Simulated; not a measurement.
A set of 12 reactions (hydrogenolysis), with CCSD(T)/CBS values in kJ/mol:

```tsv
reaction	ΔE
`CCOCOC(=O)CC` + H₂ → `CCOC` + `CCC(=O)O`	-71.3
`[CH3][AlH][Se]C` + H₂ → `C[Se][AlH2]` + CH₄	-23.4
`O/C(F)=C\Br` + H₂ → `F/C=C/Br` + H₂O	-59.6
`C=CCSCC` + H₂ → `CCSC` + `C=C`	-40.1
`CBS` + H₂ → `BS` + CH₄	-20.2
`B/C=C(/O)OC` + H₂ → `B/C=C/O` + CH₃OH	-69.3
`BOC(C)C` + H₂ → `BOCC` + CH₄	-51.2
`[SiH3][SiH2][GeH2][GeH2][SiH2][GeH3]` + H₂ → `[GeH3][SiH2][GeH3]` + `[SiH3][SiH2][GeH3]`	32.6
`FB1NCO1` + H₂ → `B1NCO1` + H–F	108.9
`[OH][Ga]([F])[Cl]` + H₂ → `[F][GaH][Cl]` + H₂O	24.7
`C/C=[C](\N)[AlH2]` + H₂ → `C=[C](N)[AlH2]` + CH₄	-57.8
`C[Si](C)(F)Br` + H₂ → `C[SiH](C)Br` + H–F	127.5
```

Isolated molecules relaxed with PBE0-D4/def2-TZVP; ΔE leaves out vibrations. CCSD(T)/CBS is the MP2 limit (def2-TZVPP, def2-QZVPP) plus CCSD(T) − MP2 in def2-TZVPP, frozen cores. This one scheme is used for every species. Double bonds are as drawn, so ΔE can hold a change between cis and trans. DFT in def2-TZVPP. B3LYP here is the variant with VWN-RPA as its local correlation; programs differ in this. For Br, Ga, Ge, Se outer-core shells are correlated without core-valence functions, which leaves a few kJ/mol of doubt a bond. Scalar relativity is left out up to krypton. One conformer a species, not always the lowest.

(1) Give the mean, mean absolute and largest difference (level minus CCSD(T)/CBS, kJ/mol) for: PBE-D4, PBE0-D4, ωB97X-V, ωB97M-V, PBE, r2SCAN, B3LYP, SCS-MP2/def2-TZVPP, HF/def2-QZVPP, MP2/def2-QZVPP, SCS-MP2/def2-QZVPP, HF/CBS(def2), MP2/CBS(def2), CCSD/CBS(def2). (Estimate.)

The largest T1 diagnostic in the set is 0.015, for `BS` (customary mark 0.02).

CCSD(T)/CBS is a level of theory with its own doubt, and the functionals carry their triple-zeta basis error, so these figures describe this set and don't rank the functionals.

## Answers

(1) Computed: 
```csv
level,mean,mean absolute,largest
PBE-D4,4.3,5.3,19.8
PBE0-D4,0.8,4.1,15.4
ωB97X-V,0.9,4.8,14.0
ωB97M-V,1.3,4.3,12.3
PBE,-1.9,6.4,16.2
r2SCAN,3.9,7.0,20.7
B3LYP,-8.5,10.6,-30.9
SCS-MP2/def2-TZVPP,0.1,3.0,9.6
HF/def2-QZVPP,-18.3,19.9,-53.2
MP2/def2-QZVPP,4.7,4.7,8.7
SCS-MP2/def2-QZVPP,-0.4,2.3,6.7
HF/CBS(def2),-18.3,19.9,-53.5
MP2/CBS(def2),4.6,4.6,10.3
CCSD/CBS(def2),-4.5,4.5,-8.1
```

Wall times of runs on species here (2 to 21 atoms): PBE-D4/def2-TZVPP single point (32 runs), 0.1 to 10 s each on 2 to 6 threads, plus one NVIDIA H100 GPU for 3 of the runs; wB97X-V/def2-TZVPP single point (32 runs), 0.15 to 15 s each on 2 to 6 threads, plus one NVIDIA H100 GPU for 3 of the runs; PBE0-D4/def2-TZVP relaxation (32 runs), 0.15 s to 1.9 min each on 2 to 6 threads, plus one NVIDIA H100 GPU for 4 of the runs; PBE0-D4/def2-TZVP vibrational analysis (26 runs), 0.15 s to 5.2 min each on 2 to 4 threads, plus one NVIDIA H100 GPU for one of the runs. They ran on various AMD EPYC, Arm Neoverse and Intel Xeon processors (where recorded). Some hosts and some GPUs were shared, so the times are rough. The program was a development build.
